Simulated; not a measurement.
F VI, 4 electrons, occupied as [He] 2s2. Calculated with a radial shooting solver on a logarithmic mesh with Libxc functionals: non-relativistic Kohn-Sham, r2SCAN, spin-polarised, spherical densities, point nucleus; meta-GGA in the generalised Kohn-Sham scheme.

Local quantities along the radius. ELF = 1/(1 + alpha^2) is the electron localisation function; alpha = (tau - tau_W)/tau_unif compares the Pauli kinetic energy density with that of the uniform gas (summed over spins).

```
   r/bohr * ELF (the largest magnitude, 1, reaches the edge; | marks zero)
  0.01006 |                                                      *
  0.01219 |                                                      *
  0.01489 |                                                      *
  0.01819 |                                                      *
  0.02204 |                                                      *
  0.02691 |                                                      *
  0.03261 |                                                      *
  0.03983 |                                                      *
  0.04865 |                                                      *
  0.05895 |                                                      *
    0.072 |                                                      *
  0.08724 |                                                      *
   0.1066 |                                                      *
   0.1301 |                                                      *
   0.1577 |                                                      *
   0.1926 |                                                     *
   0.2334 |                                            *
    0.285 |           *
   0.3482 | *
   0.4218 |  *
   0.5152 |                       *
   0.6243 |                                                   *
   0.7625 |                                                      *
   0.9314 |                                                      *
    1.128 |                                                      *
    1.378 |                                                      *
     1.67 |                                                      *
     2.04 |                                                      *
    2.491 |                                                      *
```

On this mesh the ELF has minima near r = 0.38 bohr, which separate the shells.

The calculation behind this needed 0.08 s on one thread of Arm Neoverse N1. The host was shared with other jobs.
